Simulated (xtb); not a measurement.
xtb input (GFN1-xTB):

```bash
xtb mol.xyz --gfn 1 --opt tight --chrg 0 --uhf 0
```
mol.xyz:
```
16

Ga     0.04807129     0.06649659    -0.24837761
C     -0.15607964     2.04685315    -0.28099346
C      1.88277316    -0.73062659    -0.15074237
C     -1.45699388    -1.08713406    -0.89257023
H      0.02666227     2.43079919    -1.28822855
H      0.55478139     2.53205218     0.39033267
H     -1.16435032     2.34854139     0.00847975
H      2.37265206    -0.66737192    -1.12602838
H      1.86077665    -1.78748044     0.12729900
H      2.52073995    -0.19678444     0.55850191
H     -1.49505407    -1.08023488    -1.98512188
H     -1.34124927    -2.12928456    -0.58393385
H     -2.42638803    -0.72487159    -0.54035240
O     -0.40351802    -0.30912026     1.96522661
H     -1.14569641    -0.92437232     2.01451668
H      0.35686221    -0.76397989     2.34826447
```

End of the output:

```
     2   6 C        5   1 H                                       1.0973031 (max)
     2   6 C        6   1 H                                       1.0960418
     2   6 C        7   1 H                                       1.0960418
     3   6 C        8   1 H                                       1.0969038
     3   6 C        9   1 H                                       1.0960916
     3   6 C       10   1 H                                       1.0963109
     4   6 C       11   1 H                                       1.0969038
     4   6 C       12   1 H                                       1.0960916
     4   6 C       13   1 H                                       1.0963109
    14   8 O       15   1 H                                       0.9581801 (min)
    14   8 O       16   1 H                                       0.9581801

 * 2 distinct bonds (by element types)

   Z      Z             #   av. dist./Å        max./Å        min./Å
   1 H    6 C           9     1.0964444     1.0973031     1.0960418
   1 H    8 O           2     0.9581801     0.9581801     0.9581801

optimized geometry written to: xtbopt.xyz

           -------------------------------------------------
          | TOTAL ENERGY              -18.263923835981 Eh   |
          | GRADIENT NORM               0.000147355174 Eh/α |
          | HOMO-LUMO GAP               4.923422719070 eV   |
           -------------------------------------------------

------------------------------------------------------------------------
------------------------------------------------------------------------
 total:
 SCF:
 ANC optimizer:
```
